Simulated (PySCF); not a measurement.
N2O, triplet, at a GFN2-xTB geometry (a higher spin typed on purpose: for a closed-shell molecule this is an excited state); PySCF with CASSCF(8,9)/cc-pVDZ.

PySCF was given this input:
```python
from pyscf import gto, scf, mcscf
import numpy

mol = gto.M(
    atom='''
N    -1.11073356   -0.21234383    0.02998486
N    -0.06984713    0.37123368   -0.09875693
O     1.03300810   -0.13902863    0.06017555
''',
    basis='cc-pvdz',
    spin=2,
    verbose=4,
)

mf = scf.ROHF(mol)
mf.kernel()
mc = mcscf.CASSCF(mf, 9, 8)
mc.fix_spin_(ss=2.0)
mc.kernel()
occ = numpy.linalg.eigvalsh(mc.fcisolver.make_rdm1(mc.ci, mc.ncas, mc.nelecas))[::-1]
ss = mc.fcisolver.spin_square(mc.ci, mc.ncas, mc.nelecas)[0]
print('natural occupations', occ.round(4), ' <S^2>', round(ss, 4))
```

The log (banner, timings and long lists left out):

```
PySCF version 2.14.0

[INPUT] verbose = 4
[INPUT] num. atoms = 3
[INPUT] num. electrons = 22
[INPUT] charge = 0
[INPUT] spin (= nelec alpha-beta = 2S) = 2
[INPUT] symmetry False subgroup None
[INPUT] Mole.unit = angstrom
[INPUT] Symbol           X                Y                Z      unit          X                Y                Z       unit  Magmom
[INPUT]  1 N     -1.110733560000  -0.212343830000   0.029984860000 AA   -2.098982225763  -0.401271682941   0.056663173283 Bohr   0.0
[INPUT]  2 N     -0.069847130000   0.371233680000  -0.098756930000 AA   -0.131991946287   0.701529983414  -0.186623550603 Bohr   0.0
[INPUT]  3 O      1.033008100000  -0.139028630000   0.060175550000 AA    1.952102393457  -0.262726034173   0.113715308895 Bohr   0.0

nuclear repulsion = 59.5982720078848
number of shells = 15
number of NR pGTOs = 78
number of NR cGTOs = 42
basis = cc-pvdz
ecp = {}

******** <class 'pyscf.scf.rohf.ROHF'> ********
method = ROHF
initial guess = minao
damping factor = 0
level_shift factor = 0
DIIS = <class 'pyscf.scf.diis.CDIIS'>
diis_start_cycle = 1
diis_space = 8
diis_damp = 0
SCF conv_tol = 1e-09
SCF conv_tol_grad = None
SCF max_cycles = 50
direct_scf = True
direct_scf_tol = 1e-13
num. doubly occ = 10  num. singly occ = 2
Set gradient conv threshold to 3.16228e-05
init E= -184.007864198124
  HOMO = -0.0975722792129252  LUMO = 0.0672148547153522  gap/eV = 4.48409
cycle= 1 E= -183.475828125154  delta_E= 0.532  |g|= 0.661  |ddm|= 1.66
  HOMO = -0.256236461519574  LUMO = 0.0257769148867557  gap/eV = 7.67397
cycle= 2 E= -183.527860947813  delta_E= -0.052  |g|= 0.629  |ddm|= 0.666
  HOMO = -0.176981273610033  LUMO = 0.112510019620156  gap/eV = 7.87746
cycle= 3 E= -183.608962770895  delta_E= -0.0811  |g|= 0.0825  |ddm|= 0.306
  HOMO = -0.162589896145813  LUMO = 0.133455062832947  gap/eV = 8.05579
cycle= 4 E= -183.615675266406  delta_E= -0.00671  |g|= 0.0766  |ddm|= 0.106
  HOMO = -0.156762729104059  LUMO = 0.139667382545849  gap/eV = 8.06627
cycle= 5 E= -183.620098650562  delta_E= -0.00442  |g|= 0.0471  |ddm|= 0.0867
  HOMO = -0.161853454998584  LUMO = 0.141133950728577  gap/eV = 8.24471
cycle= 6 E= -183.621738386094  delta_E= -0.00164  |g|= 0.0265  |ddm|= 0.0534
  HOMO = -0.161746257913429  LUMO = 0.144652590137694  gap/eV = 8.33754
cycle= 7 E= -183.622401723031  delta_E= -0.000663  |g|= 0.00525  |ddm|= 0.0507
  HOMO = -0.162243351787374  LUMO = 0.144811550794438  gap/eV = 8.35539
cycle= 8 E= -183.622423077497  delta_E= -2.14e-05  |g|= 0.00138  |ddm|= 0.00793
  HOMO = -0.162207466069861  LUMO = 0.144882338712067  gap/eV = 8.35634
cycle= 9 E= -183.62242553137  delta_E= -2.45e-06  |g|= 0.000545  |ddm|= 0.00268
  HOMO = -0.162163992615218  LUMO = 0.144885074241098  gap/eV = 8.35523
cycle= 10 E= -183.622426127273  delta_E= -5.96e-07  |g|= 0.000179  |ddm|= 0.00145
  HOMO = -0.162156156102372  LUMO = 0.144880359158501  gap/eV = 8.35489
cycle= 11 E= -183.62242619009  delta_E= -6.28e-08  |g|= 4.13e-05  |ddm|= 0.000533
  HOMO = -0.162151637052169  LUMO = 0.144879486218584  gap/eV = 8.35474
cycle= 12 E= -183.622426192793  delta_E= -2.7e-09  |g|= 1.47e-05  |ddm|= 0.000111
  HOMO = -0.16215204235174  LUMO = 0.144880603687027  gap/eV = 8.35478
cycle= 13 E= -183.62242619307  delta_E= -2.76e-10  |g|= 3.46e-06  |ddm|= 3.88e-05
  HOMO = -0.1621522348672  LUMO = 0.144880475343571  gap/eV = 8.35479
Extra cycle  E= -183.622426193076  delta_E= -6.28e-12  |g|= 1.51e-06  |ddm|= 3.58e-06
converged SCF energy = -183.622426193076

******** <class 'pyscf.mcscf.mc1step.CASSCF'> ********
CAS (5e+3e, 9o), ncore = 7, nvir = 26
max_cycle_macro = 50
max_cycle_micro = 4
conv_tol = 1e-07
conv_tol_grad = None
orbital rotation max_stepsize = 0.02
orbital rotation threshold for CI restart = 0.01
augmented hessian ah_max_cycle = 30
augmented hessian ah_conv_tol = 1e-12
augmented hessian ah_linear dependence = 1e-14
augmented hessian ah_level shift = 1e-08
augmented hessian ah_start_tol = 2.5
augmented hessian ah_start_cycle = 3
augmented hessian ah_grad_trust_region = 3
kf_trust_region = 3
kf_interval = 4
ci_response_space = 4
ci_grad_trust_region = 3
with_dep4 0
natorb = False
canonicalization = True
sorting_mo_energy = False
ao2mo_level = 2
internal_rotation = False
******** <class 'pyscf.fci.addons.SpinPenaltyFCISolver'> ********
max. cycles = 50
conv_tol = 1e-08
davidson only = True
linear dependence = 1e-12
level shift = 0.001
max iter space = 12
nroots = 1
pspace_size = 400
spin = None
CASCI E = -183.670193525685  S^2 = 2.0000000
Set conv_tol_grad to 0.000316228
macro iter   1 ( 21 JK    4 micro), CASSCF E = -183.706036080669  dE = -3.58425550e-02  S^2 = 2.0000000
               |grad[o]|=0.0689  |grad[c]|=0.075  |ddm|=0.0555  |maxRot[o]|= 0.28
macro iter   2 ( 21 JK    4 micro), CASSCF E = -183.736945576846  dE = -3.09094962e-02  S^2 = 2.0000000
               |grad[o]|=0.0473  |grad[c]|=0.0542  |ddm|=0.0376  |maxRot[o]|=0.285
macro iter   3 ( 21 JK    4 micro), CASSCF E = -183.745262221785  dE = -8.31664494e-03  S^2 = 2.0000000
               |grad[o]|=0.0273  |grad[c]|=0.0366  |ddm|=0.0164  |maxRot[o]|=0.261
macro iter   4 ( 20 JK    4 micro), CASSCF E = -183.747114440919  dE = -1.85221913e-03  S^2 = 2.0000000
               |grad[o]|=0.0124  |grad[c]|=0.0159  |ddm|=0.00672  |maxRot[o]|= 0.29
macro iter   5 ( 13 JK    4 micro), CASSCF E = -183.747377997872  dE = -2.63556953e-04  S^2 = 2.0000000
               |grad[o]|=0.00299  |grad[c]|=0.00603  |ddm|=0.00493  |maxRot[o]|=0.122
macro iter   6 ( 12 JK    4 micro), CASSCF E = -183.747387583992  dE = -9.58611963e-06  S^2 = 2.0000000
               |grad[o]|=0.00135  |grad[c]|=0.000814  |ddm|=0.00166  |maxRot[o]|=0.0207
macro iter   7 (  6 JK    2 micro), CASSCF E = -183.747387895410  dE = -3.11418319e-07  S^2 = 2.0000000
               |grad[o]|=0.000217  |grad[c]|=0.0003  |ddm|=0.000237  |maxRot[o]|=0.00214
macro iter   8 (  4 JK    1 micro), CASSCF E = -183.747387972589  dE = -7.71792941e-08  S^2 = 2.0000000
               |grad[o]|=7.84e-05  |grad[c]|=0.000255  |ddm|=5.94e-05  |maxRot[o]|=0.000677
1-step CASSCF converged in   8 macro (118 JK  27 micro) steps
CASSCF canonicalization
Density matrix diagonal elements [1.96505656 1.97060147 1.92438771 1.0064851  1.00625685 0.0754409
 0.02318381 0.0207799  0.00780771]
CASSCF energy = -183.747387972589
CASCI E = -183.747387972589  E(CI) = -19.0662120254275  S^2 = 2.0000000
natural occupations [1.9744 1.9693 1.9252 1.0055 1.0009 0.0746 0.0239 0.0201 0.006 ]  <S^2> 2.0
```
